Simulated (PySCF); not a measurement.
**Computed structure and properties of Eu(HCS2)3**

System: Eu(HCS2)3 (singlet in the valence; each metal's 4f electrons, 6 of them, lie in its core potential, out of spins and levels); start: template (D3). Method: PySCF 2.14.0, RKS r2SCAN, Eu lcecp-1-SVP with ECP52, S def2-SVP, C def2-SVP, H def2-SVP; non-relativistic Hamiltonian with scalar-relativistic core potentials where named; density fitting; no spin-orbit coupling.

Input of the relaxation:

```python
mol = gto.M(atom='''
Eu    -0.00000     0.00000    -0.00000
S      2.47941    -0.38177     1.42470
S      2.47942     0.38173    -1.42470
C      3.27943    -0.00003     0.00000
H      4.36939    -0.00004     0.00000
S     -0.90908     2.33812     1.42470
S     -1.57030     1.95637    -1.42470
C     -1.63969     2.84009    -0.00000
H     -2.18466     3.78402    -0.00000
S     -1.57033    -1.95634     1.42470
S     -0.90912    -2.33811    -1.42470
C     -1.63974    -2.84006     0.00000
H     -2.18473    -3.78399     0.00000''',
    basis={'Eu': 'lcecp-1-SVP', 'S': 'def2-SVP', 'C': 'def2-SVP', 'H': 'def2-SVP'},
    ecp={'Eu': 'lcecp-1-SVP'},
    charge=0, spin=0)
mf = dft.RKS(mol, xc='R2SCAN')
mf.grids.atom_grid = (50, 194)  # f atoms: unpruned, at least (60, 302)
mf = mf.density_fit()  # fitting sets: Eu AutoAux, S def2-universal-JKFIT, C def2-universal-JKFIT, H def2-universal-JKFIT
mf.conv_tol = 1e-08; mf.max_cycle = 55
mf.kernel(dm0)  # dm0: converged density of the start geometry
# quasi-Newton relaxation in Cartesian coordinates to a largest gradient under 0.00045 Eh/bohr, steps kept in the point group
```

Run from Python with OMP_NUM_THREADS=4; the lines above give its settings. Where DIIS fails, smearing, a level shift and second-order steps follow.
It took 5.5 min on 4 threads of Arm Neoverse V1, with other jobs on the host, from the converged density of the start.

Course of the relaxation:

| step | energy above end (eV) | largest force component within the symmetry (eV/Å) |
| --- | --- | --- |
| 0 | 0.2106 | 0.871 |
| 1 | 0.0838 | 0.502 |
| 2 | 0.0377 | 0.170 |
| 3 | 0.0237 | 0.140 |
| 4 | 0.0147 | 0.085 |
| 5 | 0.0098 | 0.039 |
| 6 | 0.0070 | 0.024 |
| 7 | 0.0048 | 0.054 |
| 8 | 0.0036 | 0.100 |
| 9 | 0.0035 | 0.107 |
| 10 | 0.0002 | 0.047 |
| 11 | -0.0002 | 0.007 |
| 12 | 0.0000 | 0.004 |

Relaxed geometry (D3):

```xyz
13

Eu    0.0000    0.0000    0.0000
S     2.3799   -0.5840    1.4209
S     2.3799    0.5840   -1.4209
C     3.1022    0.0000    0.0000
H     4.2059    0.0000    0.0000
S    -0.6842    2.3531    1.4209
S    -1.6957    1.7691   -1.4209
C    -1.5511    2.6866    0.0000
H    -2.1029    3.6424    0.0000
S    -1.6957   -1.7691    1.4209
S    -0.6842   -2.3531   -1.4209
C    -1.5511   -2.6866    0.0000
H    -2.1030   -3.6424    0.0000
```

```tsv
contact	Å
Eu1–S2 (HCS2)	2.833
Eu1–S6 (HCS2)	2.833
Eu1–S10 (HCS2)	2.833
```

On the finer grid (75, 302):

The HOMO is -6.71 eV, the LUMO is -3.71 eV and the dipole about the centre of mass is 0.00 D. The set of Mulliken populations of Eu1 outside the core potential is s 2.38, p 6.21, d 1.21, f 0.04 and the D3(BJ) dispersion energy (not in the energies) is -0.214 eV.

```json
{"atom": "Eu1", "Mulliken (e)": "1.16", "Löwdin (e)": "-0.42", "spin (e)": "0.00"}
{"atom": "S2", "Mulliken (e)": "-0.21", "Löwdin (e)": "0.16", "spin (e)": "0.00"}
{"atom": "S3", "Mulliken (e)": "-0.21", "Löwdin (e)": "0.16", "spin (e)": "0.00"}
{"atom": "C4", "Mulliken (e)": "-0.11", "Löwdin (e)": "-0.22", "spin (e)": "0.00"}
{"atom": "H5", "Mulliken (e)": "0.14", "Löwdin (e)": "0.04", "spin (e)": "0.00"}
{"atom": "S6", "Mulliken (e)": "-0.21", "Löwdin (e)": "0.16", "spin (e)": "0.00"}
{"atom": "S7", "Mulliken (e)": "-0.21", "Löwdin (e)": "0.16", "spin (e)": "0.00"}
{"atom": "C8", "Mulliken (e)": "-0.11", "Löwdin (e)": "-0.22", "spin (e)": "0.00"}
{"atom": "H9", "Mulliken (e)": "0.14", "Löwdin (e)": "0.04", "spin (e)": "0.00"}
{"atom": "S10", "Mulliken (e)": "-0.21", "Löwdin (e)": "0.16", "spin (e)": "0.00"}
{"atom": "S11", "Mulliken (e)": "-0.21", "Löwdin (e)": "0.16", "spin (e)": "0.00"}
{"atom": "C12", "Mulliken (e)": "-0.11", "Löwdin (e)": "-0.22", "spin (e)": "0.00"}
{"atom": "H13", "Mulliken (e)": "0.14", "Löwdin (e)": "0.04", "spin (e)": "0.00"}
```

The 4f levels lie in the core potential and are missing. Their spin isn't counted.

No frequency check is given here. The steps kept the symmetry D3 of the start, so a lower state may lie off it.

Taking off one HCS2 (charge -1, singlet; the rest: singlet) in vacuum, both parts rigid, costs 7.88 eV; the small basis without counterpoise inflates it. Most of it is the attraction of opposite charges; other ways to part are cheaper, and one spin state was tried for the rest.

Rigid scan of HCS2 along the line from its metal, all other atoms held (where the atom bridges, its other bond changes as well):

distance to the donors' midpoint (Å), energy (eV) and a bar:
```
     2.08      0.395 #####
     2.18      0.164 ##
     2.28      0.039 
     2.38      0.000 
     2.48      0.028 
     2.58      0.107 #
     2.78      0.375 ####
     3.08      0.919 ###########
     3.48      1.699 ####################
     3.98      2.574 ##############################
```

One start shape was tried, so this needn't be the lowest isomer.

An lcecp potential fixes the number of 4f electrons, so in runs with it no electron can move into or out of that shell.
